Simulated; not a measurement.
Fractional charge and spin in the 6p shell of americium: the spin-up occupation runs from 2 to 3 and the spin-down occupation from 2 to 3; the fullest corner is Am3+, [Hg] 5f(up 3, down 3) 6p(up 3, down 3). Calculated with a radial shooting solver on a logarithmic mesh with Libxc functionals: scalar-relativistic Kohn-Sham, r2SCAN, spin-polarised, spherical densities, finite nucleus; meta-GGA in the generalised Kohn-Sham scheme; Fermi nuclear charge, rms radius of each element as measured or else 0.836 A^(1/3) + 0.57 fm. Energy (eV) minus the two flat planes that join the four corners (they meet along the diagonal where the two added fractions sum to one electron); zero is where a piecewise linear energy would lie.

down \ up       2    2.25     2.5    2.75       3
2           0.000  -1.146  -1.527  -1.144   0.000
2.25       -1.146  -1.445  -0.986   0.229  -1.095
2.5        -1.527  -0.986   0.305  -0.949  -1.458
2.75       -1.144   0.229  -0.949  -1.388  -1.092
3           0.000  -1.095  -1.458  -1.092   0.000

Corners above the fullest one (they belong to Am4+ and the next ion): (up 3, down 2) 55.191 eV, (up 2, down 3) 55.191 eV, (up 2, down 2) 123.55 eV. With half an added electron in each spin the energy lies 0.305 eV from the planes, and with half an added electron in spin up alone -1.527 eV. The planes are only a guide here: the flat-plane condition holds for ground states with one frontier orbital, while this shell lies below other occupied shells, so the corners above the fullest one are inner-hole states and not the ground states of those ions.

Cost: 15 timed runs behind this needed 0.33 to 0.43 s of wall time each (median 0.34 s), on one thread (processor not recorded).
